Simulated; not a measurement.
The beryllium ion Be+, 3 electrons, occupied as 1s1 2s1 2p1 (not the ground configuration).

All-electron calculation, scalar-relativistic Kohn-Sham, SCAN, spin-polarised, spherical densities, finite nucleus; open shells are filled with parallel spins first; meta-GGA in the generalised Kohn-Sham scheme; Fermi nuclear charge, rms radius 2.519 fm. Program: a radial shooting solver on a logarithmic mesh with Libxc functionals.

Energy parts (eV):
| part | energy |
|---|---|
| total | -273.621 |
| kinetic | 273.268 |
| electron-nucleus | -592.672 |
| Hartree | 97.764 |
| exchange-correlation | -51.981 |

Orbitals (lengths in bohr, moments of r in powers of bohr; <r^-3> diverges for s and p1/2):
| orbital | occ. | eigenvalue (eV) | <r^4> | <r^-3> |
|---|---|---|---|---|
| 1s up | 1 | -159.4942 | 0.09978 | - |
| 2s up | 1 | -19.6376 | 29.96 | - |
| 2p up | 1 | -14.9738 | 31.14 | 1.129 |

The highest occupied level is 2p up at -14.974 eV. Spin moment in Bohr magnetons: 3. The electron density at the nucleus is 21.77 e/bohr^3 (large components only). The spin density at the nucleus is 21.77 e/bohr^3 (1s 20.34, 2s 1.42).

Run time: the calculation behind this took 0.18 s of wall time on one thread (processor not recorded).
